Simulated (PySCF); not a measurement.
C₆H₁₃AsF₂O.
Geometry (PBE0-D3(BJ)/def2-SVP, Å), atoms numbered from 1 in this order:
```
atom  x, y, z in Å
C1     1.6769    0.0080    2.0063
C2     0.9582    0.1111    0.6723
C3    -0.2621   -0.7834    0.5875
As4   -1.1332   -0.7946   -1.1957
C5    -2.8622   -1.4829   -0.5542
C6    -1.6396    1.1051   -1.2321
O7     1.8449   -0.2703   -0.3861
C8     2.5790    0.7231   -0.9218
F9     3.5006    0.1732   -1.7105
F10    1.8060    1.5301   -1.6949
H11    2.0222   -1.0236    2.1701
H12    2.5515    0.6753    2.0483
H13    1.0028    0.2869    2.8293
H14    0.6399    1.1559    0.5048
H15   -0.9945   -0.4694    1.3484
H16    0.0299   -1.8229    0.8120
H17   -3.2493   -0.9031    0.2978
H18   -2.7492   -2.5350   -0.2530
H19   -3.5921   -1.4426   -1.3761
H20   -0.7570    1.7101   -1.4831
H21   -2.3913    1.2544   -2.0212
H22   -2.0608    1.4393   -0.2710
H23    3.0729    1.3714   -0.1718
```

Theory: PBE0-D3(BJ)/def2-SVP geometry optimisation, gas phase (PySCF 2.14.0).

Masses are those of the commonest isotopes; rigid-rotor values at the optimised geometry. The values belong to one conformer with, in the numbering `[CH3:1][C@H:2]([CH2:3][As:4]([CH3:5])[CH3:6])[O:7][CH:8]([F:9])[F:10]`, C1–C2–C3–As4 -175°, C2–C3–As4–C5 -160°, C1–C2–O7–C8 -90°, C2–O7–C8–F9 169°.

**Question.** Give the principal moments of inertia and the rotational constants in MHz.

**Answer.** Ia = 338.63, Ib = 913.46, Ic = 1062.62 u·Å²; 505379 MHz·u·Å²/I gives A = 1492, B = 553.3, C = 475.6 MHz.

**Question.** What kind of rotor is it?

**Answer.** An asymmetric top: κ = (2 × 553.3 − 1492 − 475.6)/(1492 − 475.6) = -0.85.

**Question.** What does the inertial defect say?

**Answer.** Not planar: Δ = Ic − Ia − Ib = -189.47 u·Å². For a rigid frame Δ = −2 Σ m c², so Σ m c² = 94.73 u·Å² lies off the ab plane: 19.46 from hydrogen and 75.27 from heavier atoms. The atom farthest from that plane is 2.25 Å away.

**Question.** Which types of transition are allowed, and where do some lines up to J = 3 fall?

**Answer.** The dipole components are |μa| = 0.64 D, |μb| = 2.86 D, |μc| = 2.11 D. Intensities carry the squares of the components, which stand as 0.05 : 1.00 : 0.54 (a : b : c). Some of the stronger lines:

```
type  branch         J(Ka,Kc)   MHz  lower level (cm⁻¹)
   b       R  3(1,2) ← 2(2,1)   383               0.233
   c       Q  3(1,3) ← 3(0,3)   765               0.205
   b       Q  1(1,0) ← 1(0,1)  1017               0.034
   b       R  2(0,2) ← 1(1,1)  1114               0.066
   b       Q  3(1,2) ← 3(0,3)  1231               0.205
   b       R  1(1,1) ← 0(0,0)  1968               0.000
   b       Q  3(2,1) ← 3(1,2)  2727               0.246
   b       Q  2(2,0) ← 2(1,1)  2822               0.139
   c       R  2(1,1) ← 1(0,1)  3152               0.034
   b       Q  3(2,2) ← 3(1,3)  3170               0.231
   b       R  2(2,1) ← 1(1,0)  4953               0.068
   c       R  2(2,1) ← 1(1,1)  5031               0.066
   b       R  2(2,0) ← 1(1,1)  5035               0.066
   b       R  3(2,2) ← 2(1,1)  5904               0.139
   c       R  3(2,2) ← 2(1,2)  6137               0.132
   b       R  3(3,0) ← 2(2,1)  7980               0.233
```

Whether it is a minimum is left open (no frequencies). Constants of a rigid frame at the computed geometry: no zero-point averaging, no centrifugal distortion. A rigid rotor knows nothing of internal rotation, which can split or shift real lines. Quadrupole hyperfine structure (75As) is left out.

Cost: about 10 min of CPU time on one thread; the machine was shared, so the figure is rough. These figures are those of the optimisation.
